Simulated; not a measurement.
Gas-phase electronic energies from the program, PBE0-D4/def2-TZVP geometries. CCSD(T)/CBS is the MP2 limit (def2-TZVPP, def2-QZVPP) plus CCSD(T) − MP2 in def2-TZVPP, frozen cores. This one scheme is used for every species. DFT in def2-TZVPP. def2 core potentials past Kr. For In outer-core shells are correlated without core-valence functions, which leaves a few kJ/mol of doubt a bond. Each species was taken in one conformer, which may not be the lowest.

`[F][InH][SiH3]` + `OC[BH][AlH2]` → `O[CH2][In]([F])[SiH3]` + `[BH2][AlH2]`  (redistribution)

```csv
level,ΔE (eV)
PBE0-D4,0.42
ωB97X-V,0.41
PBE,0.38
r2SCAN,0.40
PBE0,0.42
CCSD/def2-TZVPP,0.35
MP2/CBS(def2),0.31
CCSD/CBS(def2),0.36
```

Question: What does CCSD(T)/CBS give? (An estimate is asked.)

Answer: The calculation gave: +0.34 eV. The listed levels differ from it by 0.08, 0.07, 0.04, 0.06, 0.08, 0.01, -0.03, 0.02 eV.

Largest T1 diagnostic among the species: 0.016.

From PBE to PBE0 (25 % exact exchange), in def2-TZVPP and without D4, ΔE moves by +0.05 eV. In def2-TZVPP, CCSD(T) changes the Hartree–Fock value by −0.10 eV (the triples alone add −0.02 eV) and MP2 changes it by −0.13 eV.

CCSD(T)/CBS has its own doubt, a few kJ/mol and more with outer-core shells, so smaller differences from it don't rank the levels.

Wall times of runs on species here (6 to 11 atoms): PBE0-D4/def2-TZVPP single point (4 runs), 0.65 to 3.3 s each on 2 to 4 threads; CCSD(T)/def2-QZVPP single point, 3.7 min on 2 threads. They ran on Arm Neoverse V2 or Intel Xeon Platinum 8488C (where recorded). Some hosts were shared, and the program was a development build.
